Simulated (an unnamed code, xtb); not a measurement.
Final energies of C4H5Si (drawn as [C]1=C[SiH2]C=C1), multiplicity 2 in kcal/mol relative to the start "all coordinates scaled by 1.25", each level at its own relaxed geometry (xtb for GFN2-xTB, else the unnamed code in def2-TZVP; the unnamed code runs unrestricted). A star marks a level that ends at another structure (bonds, symmetry or shape) than B3LYP (VWN5). A few starts can't show that the lowest structure is among them.

GFN2-xTB has no spin polarisation.

The structure taken as zero, at B3LYP (VWN5)/def2-TZVP:

```xyz
10

C     -0.9071     1.1605    -0.3595
C      0.3762     1.4490    -0.2504
Si     1.1231    -0.2274     0.1948
C     -0.5320    -1.1109     0.1600
C     -1.4557    -0.1829    -0.1536
H      0.8392     2.4158    -0.3896
H      1.7761    -0.2496     1.5273
H      2.0841    -0.7347    -0.8160
H     -0.7854    -2.1476     0.3412
H     -2.5185    -0.3723    -0.2543
```
Charge 0, spin multiplicity 2.

```
start                                                                                                             ends at B3LYP (VWN5) as  GFN2-xTB   PBE  B3LYP (VWN5)
---------------------------------  ------------------------------------------------------------------------------------------------------  --------  ----  ------------
all coordinates scaled by 1.25                                                                                            same bonds (Cs)       0.0   0.0           0.0
positions of Si3 and C4 exchanged  lost C–Si, Si–H, Si–H, C–C …; formed C–C, Si–C, Si–H, C–H … (bonds: 3 C–C, 4 C–H, 2 C–Si, 1 H–Si) (C1)     15.8*  14.2             ?
positions of Si3 and C5 exchanged  lost C–C, C–Si, Si–H, Si–H …; formed C–Si, C–C, Si–H, C–H … (bonds: 3 C–C, 4 C–H, 2 C–Si, 1 H–Si) (Cs)      18.0  21.8             ?
```

### Question
Estimate the withheld B3LYP (VWN5) energies.

### Answer

- positions of Si3 and C4 exchanged, B3LYP (VWN5): 19.8
- positions of Si3 and C5 exchanged, B3LYP (VWN5): 25.2

* positions of Si3 and C4 exchanged, GFN2-xTB: lost C–Si, Si–H, Si–H, C–C …; formed C–C, Si–C, Si–H, C–H … (bonds: 3 C–C, 4 C–H, 2 C–Si, 1 H–Si) (Cs); against B3LYP (VWN5): sorted bond angles differing by up to 21°; C–C–Si–H torsions 180° against 145/147°.
